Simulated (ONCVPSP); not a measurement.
# aluminium ONCV: all-electron and pseudo phase curves

- Element: aluminium
- Generator: ONCVPSP 4.0.1
- Type: optimised norm-conserving Vanderbilt (ONCV)
- Functional: PBE
- Relativity: scalar-relativistic
- Frozen core: [He]
- Valence charge: 11
- Reference configuration: 2s2 2p6 (charge +3)
- Partial waves: 2s: rc 0.95 bohr, ncon 4, nbas 7, qcut 16.7 1/bohr, 3 projectors, debl 0.6 Ha; 2p: rc 1.00 bohr, ncon 3, nbas 6, qcut 12.1 1/bohr, 2 projectors, debl 3.2 Ha; d scattering state at 0.1 Ha: rc 0.95 bohr, ncon 4, nbas 7, qcut 8.5 1/bohr, 2 projectors, debl 2.2 Ha
- Local potential: polynomial inside 0.65 bohr (lpopt 5, dvloc0 0 Ha)
- Core correction: Teter function, fcfact 2.25, rcfact 1.1

In the s channel the program set the typed energies aside and used -5.242, 0.250, 0.850 Ha. In the p channel the program set the typed energies aside and used -3.827, 0.250 Ha.

The phase is arctan(r·R′/R) of the radial function R(r), unwrapped; energies in Ha, scanned from -7 to 5 Ha. A pole is an energy at which the radial function vanishes at the test radius. The pseudo phase is shifted by a multiple of π to meet the all-electron one at the reference energy, and phase errors are pseudo minus all-electron; the curves can meet again beyond the range given. Levels narrower than the energy grid can be missing from the lists of poles.

| channel | radius (bohr) | reference energy (Ha) | poles, all-electron | poles, pseudo | unbroken range about the reference energy with phases within 0.05 rad | phase error 1 Ha above the reference energy (rad) |
| --- | --- | --- | --- | --- | --- | --- |
| s | 0.96 | -5.24 | -3.69 | -3.69 | the whole range | -0.000 |
| p | 1.02 | -3.83 | -2.84 | -2.84 | the whole range | +0.000 |
| d | 0.96 | 0.10 | none | none | the whole range | +0.000 |

Phases in the s channel:

| E (Ha) | all-electron | pseudo |
| --- | --- | --- |
| -6.96 | 0.049 | 0.049 |
| -6.64 | -0.273 | -0.272 |
| -6.32 | -0.591 | -0.591 |
| -6.00 | -0.855 | -0.855 |
| -5.68 | -1.054 | -1.054 |
| -5.36 | -1.201 | -1.201 |
| -5.04 | -1.310 | -1.310 |
| -4.72 | -1.394 | -1.394 |
| -4.40 | -1.460 | -1.460 |
| -4.08 | -1.515 | -1.515 |
| -3.76 | -1.561 | -1.561 |
| -3.44 | -1.601 | -1.601 |
| -3.12 | -1.637 | -1.637 |
| -2.80 | -1.670 | -1.670 |
| -2.48 | -1.701 | -1.701 |
| -2.16 | -1.731 | -1.731 |
| -1.84 | -1.759 | -1.759 |
| -1.52 | -1.788 | -1.788 |
| -1.20 | -1.817 | -1.817 |
| -0.88 | -1.847 | -1.847 |
| -0.56 | -1.879 | -1.879 |
| -0.24 | -1.913 | -1.913 |
| 0.08 | -1.950 | -1.950 |
| 0.40 | -1.991 | -1.991 |
| 0.72 | -2.036 | -2.036 |
| 1.04 | -2.088 | -2.088 |
| 1.36 | -2.147 | -2.147 |
| 1.68 | -2.217 | -2.217 |
| 2.00 | -2.299 | -2.299 |
| 2.32 | -2.397 | -2.397 |
| 2.64 | -2.515 | -2.515 |
| 2.96 | -2.654 | -2.654 |
| 3.28 | -2.817 | -2.817 |
| 3.60 | -2.999 | -2.999 |
| 3.92 | -3.192 | -3.191 |
| 4.24 | -3.382 | -3.382 |
| 4.56 | -3.559 | -3.558 |
| 4.88 | -3.714 | -3.714 |

Time and hardware: the ONCVPSP run behind this took 3.9 s on one thread (processor not recorded).
